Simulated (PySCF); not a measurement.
**C12H24O16Si8: Orbital levels and atomic charges**

System: C12H24O16Si8 (silsesquioxane), SMILES C=C[Si@]12O[Si@]3(C=C)O[Si@]4(C=C)O[Si@](C=C)(O1)O[Si@]1(OC)O[Si@](OC)(O2)O[Si@](OC)(O3)O[Si@](OC)(O4)O1.

Cartesian coordinates (Å):
```
  1 C    -3.1581    1.9777    3.8102
  2 C    -2.8303    0.7553    3.4198
  3 Si   -1.6050    0.3703    2.0486
  4 O    -0.1045    0.4665    2.6519
  5 Si    1.4720    0.3784    2.2943
  6 C     2.4635    0.7448    3.8454
  7 C     1.9573    1.1725    4.9920
  8 O     1.8645   -1.1056    1.7799
  9 Si    1.6301   -2.2339    0.6424
 10 C     2.6895   -3.7244    1.0578
 11 C     3.5647   -4.2732    0.2289
 12 O     0.0746   -2.6895    0.6399
 13 Si   -1.4569   -2.2185    0.4126
 14 C    -2.5334   -3.7496    0.5755
 15 C    -3.7389   -3.8871    0.0448
 16 O    -1.9087   -1.1350    1.5312
 17 O    -1.6735   -1.5987   -1.0666
 18 Si   -1.2570   -0.4880   -2.1627
 19 O    -2.1173   -0.6937   -3.5067
 20 C    -2.0613   -1.8117   -4.3603
 21 O    -1.6652    0.9996   -1.7175
 22 Si   -1.3403    2.0701   -0.5519
 23 O    -2.1123    3.4479   -0.8499
 24 C    -3.4817    3.5971   -1.1439
 25 O    -1.8063    1.4598    0.8696
 26 O     0.1949    2.5356   -0.5425
 27 Si    1.7105    2.0214   -0.3271
 28 O     2.7397    3.2220   -0.6142
 29 C     2.7485    4.4805    0.0187
 30 O     1.8776    1.4899    1.1892
 31 O     2.1556    0.9174   -1.4023
 32 Si    1.8275   -0.5731   -1.9270
 33 O     2.8658   -0.9784   -3.0856
 34 C     3.1980   -0.2138   -4.2220
 35 O     2.0775   -1.7013   -0.8155
 36 O     0.3170   -0.6260   -2.4988
 37 H    -2.7309    2.8461    3.3387
 38 H    -3.8606    2.1625    4.6088
 39 H    -3.2922   -0.0838    3.9234
 40 H     3.5344    0.6009    3.7798
 41 H     0.8984    1.3279    5.1083
 42 H     2.5734    1.3783    5.8541
 43 H     2.5720   -4.1569    2.0430
 44 H     4.1573   -5.1331    0.5015
 45 H     3.7177   -3.8716   -0.7579
 46 H    -2.1263   -4.5773    1.1419
 47 H    -4.3218   -4.7881    0.1611
 48 H    -4.1882   -3.0966   -0.5318
 49 H    -2.6900   -1.5915   -5.2228
 50 H    -2.4323   -2.7001   -3.8472
 51 H    -1.0361   -1.9952   -4.6836
 52 H    -4.0849    3.3582   -0.2664
 53 H    -3.7697    2.9367   -1.9621
 54 H    -3.6384    4.6371   -1.4310
 55 H     3.5489    5.0642   -0.4356
 56 H     2.9348    4.3668    1.0875
 57 H     1.7915    4.9840   -0.1222
 58 H     2.3375   -0.1273   -4.8871
 59 H     3.5175    0.7855   -3.9263
 60 H     4.0101   -0.7321   -4.7324
```

Method: wB97X-D/6-31G*, gas phase, PySCF, fitting set def2-universal-JFIT up to Ne and JKFIT beyond, grid level 1.

Problem. Give the orbital energies near the gap.

Solution. 
```tsv
orbital	eV
HOMO-4	-10.14
HOMO-3	-9.71
HOMO-2	-9.69
HOMO-1	-9.65
HOMO	-9.60
LUMO	1.80
LUMO+1	1.82
LUMO+2	1.88
LUMO+3	1.95
```

Problem. Give the partial charges of the non-hydrogen atoms.

Solution. 
| atom | Mulliken | IAO | Hirshfeld |
| --- | --- | --- | --- |
| C1 | -0.36 | -0.26 | -0.07 |
| C2 | -0.33 | -0.46 | -0.14 |
| Si3 | 1.09 | 1.58 | 0.52 |
| O4 | -0.63 | -0.87 | -0.30 |
| Si5 | 1.08 | 1.58 | 0.52 |
| C6 | -0.32 | -0.46 | -0.14 |
| C7 | -0.36 | -0.26 | -0.07 |
| O8 | -0.63 | -0.87 | -0.30 |
| Si9 | 1.09 | 1.58 | 0.52 |
| C10 | -0.32 | -0.46 | -0.14 |
| C11 | -0.36 | -0.26 | -0.07 |
| O12 | -0.63 | -0.87 | -0.30 |
| Si13 | 1.09 | 1.58 | 0.52 |
| C14 | -0.32 | -0.46 | -0.14 |
| C15 | -0.35 | -0.26 | -0.07 |
| O16 | -0.63 | -0.87 | -0.31 |
| O17 | -0.63 | -0.88 | -0.30 |
| Si18 | 1.17 | 1.73 | 0.55 |
| O19 | -0.53 | -0.65 | -0.24 |
| C20 | -0.25 | -0.19 | -0.01 |
| O21 | -0.62 | -0.87 | -0.30 |
| Si22 | 1.18 | 1.73 | 0.56 |
| O23 | -0.52 | -0.65 | -0.24 |
| C24 | -0.25 | -0.19 | 0.00 |
| O25 | -0.63 | -0.88 | -0.30 |
| O26 | -0.62 | -0.87 | -0.30 |
| Si27 | 1.18 | 1.73 | 0.56 |
| O28 | -0.52 | -0.65 | -0.24 |
| C29 | -0.25 | -0.19 | 0.00 |
| O30 | -0.63 | -0.88 | -0.31 |
| O31 | -0.62 | -0.87 | -0.30 |
| Si32 | 1.18 | 1.73 | 0.56 |
| O33 | -0.53 | -0.65 | -0.24 |
| C34 | -0.24 | -0.19 | 0.00 |
| O35 | -0.62 | -0.87 | -0.29 |
| O36 | -0.63 | -0.88 | -0.31 |

The PySCF run behind this (60 atoms in its input) took 7.4 min on 4 threads of Arm Neoverse V2, with a peak memory of 3.2 GiB. The host was shared with other jobs, which can slow a run.
